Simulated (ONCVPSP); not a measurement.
## Sc: ONCV pseudisation with PBE, scalar-relativistic reference atom.

ONCVPSP 4.0.1 input, shortened (lines: element, Z, core and valence counts, functional; n l f; lmax; l rc ep ncon nbas qcut; lloc lpopt rc5 dvloc0; l nproj debl; icmod fcfact rcfact), PBE, scalar-relativistic:

```
  Sc 21.00    3    4        4      upf
    1    0    2.00
    2    0    2.00
    2    1    6.00
    3    0    2.00
    3    1    6.00
    3    2    1.00
    4    0    2.00
    3
    0    2.00    0.00    3    7    4.80
    1    1.15    0.00    4    8    7.20
    2    2.45    0.00    4    9    5.40
    3    2.10    0.02    3    7    5.60
    4    5    1.10    1.00
    0    2    1.20
    1    2    2.50
    2    2    3.80
    3    2    4.00
    2    0.50    1.20
```

(1) Does this generation succeed?

Answers

(1) No. ONCVPSP 4.0.1 stopped with "ERROR pspot: first pseudo wave function has node, program will stop": the optimised pseudo-wave of the first projector has a node, so the radial equation cannot be inverted for a potential. It happened in the f channel.

The ONCVPSP run behind this lasted 2.5 s of wall time on one thread (processor not recorded).
